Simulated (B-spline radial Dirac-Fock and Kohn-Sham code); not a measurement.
**Ionisation energies of curium ions, computed and tabulated**

Level of theory: relaxed Dirac-Fock hole states (ΔSCF) with Breit and QED corrections and a finite nucleus; a radial finite-basis atomic code. Each value is the difference of the configuration-average energies of two neighbouring ions in their tabulated ground configurations. Correlation energy is missing from these numbers. NIST's values refer to the lowest levels; many for high charge states are themselves semi-empirical or theoretical. Where a p, d or f shell is open in either ion the computed value averages over both j values and all terms, while the table refers to the lowest levels; that difference holds spin-orbit splitting (largest in heavy or highly charged ions), term energies where several electrons share open shells, and correlation, and it can reach 10 % or more.

```csv
ion,configuration,computed (eV),NIST (eV),kind,NIST − computed (eV)
Cm²⁵⁺,[Xe] 4f14 5d3,680.8,689 ± 4,theoretical,+8.21
Cm²⁶⁺,[Xe] 4f14 5d2,713.2,723 ± 4,theoretical,+9.80
Cm²⁷⁺,[Xe] 4f14 5d1,746.0,755 ± 4,theoretical,+9.00
Cm²⁸⁺,[Xe] 4f14,933.1,910 ± 50,theoretical,-23.10
Cm²⁹⁺,[Kr] 4d10 4f14 5s2 5p5,968.9,950 ± 50,theoretical,-18.86
Cm³⁰⁺,[Kr] 4d10 4f14 5s2 5p4,1005.0,990 ± 50,theoretical,-14.96
Cm³¹⁺,[Kr] 4d10 4f14 5s2 5p3,1041.4,1030 ± 50,theoretical,-11.38
Cm³²⁺,[Kr] 4d10 4f14 5s2 5p2,1078.1,1140 ± 60,theoretical,+61.87
Cm³³⁺,[Kr] 4d10 4f14 5s2 5p1,1115.2,1180 ± 60,theoretical,+64.80
Cm³⁴⁺,[Kr] 4d10 4f14 5s2,1287.1,1300 ± 60,theoretical,+12.90
Cm³⁵⁺,[Kr] 4d10 4f14 5s1,1329.3,1340 ± 70,theoretical,+10.73
Cm³⁶⁺,[Kr] 4d10 4f14,1592.4,1480 ± 70,theoretical,-112.43
Cm³⁷⁺,[Kr] 4d10 4f13,1661.8,1560 ± 80,theoretical,-101.82
```

Problem. Where in this range is the largest relative jump, and why?

Solution. From Cm²⁷⁺ (746.0 eV) to Cm²⁸⁺ (933.1 eV), a factor of 1.25. The configuration goes from [Xe] 4f14 5d1 to [Xe] 4f14, so the next electron comes out of a deeper subshell.
